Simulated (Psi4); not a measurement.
Here is a job for Psi4.
```
memory 2 GB

molecule {
-1 1
O     1.14119970    0.27275617   -0.37828883
C     0.01399973    0.30902939    0.19007090
H    -0.19132679    1.20747699    0.86167798
C    -1.01879722   -0.56413534    0.13347947
H    -1.93523585   -0.39299447    0.68579554
H    -0.97425000   -1.46589618   -0.46246509
}

set {
  basis 6-31g**
  freeze_core true
  mp2_type conv
  scf_type pk
  puream true
  d_convergence 1e-8
}

energy('ccsd(t)')
print_variables()
```

### Question
What does this run give for the total energy, MP2 correlation energy, number of basis functions, coupled-cluster correlation energy (without the perturbative part)?

### Answer

```
Quantity                                                                  Result
------------------------------------------------------------------  ------------
total energy                                                        -152.7776 Eh
MP2 correlation energy                                                -0.4533 Eh
number of basis functions                                                     57
coupled-cluster correlation energy (without the perturbative part)    -0.4742 Eh
```

This is the enolate anion of acetaldehyde. 6-31G** has no diffuse functions, which anions need for their loosely held outer electrons, so the energies would shift in a basis that has them.
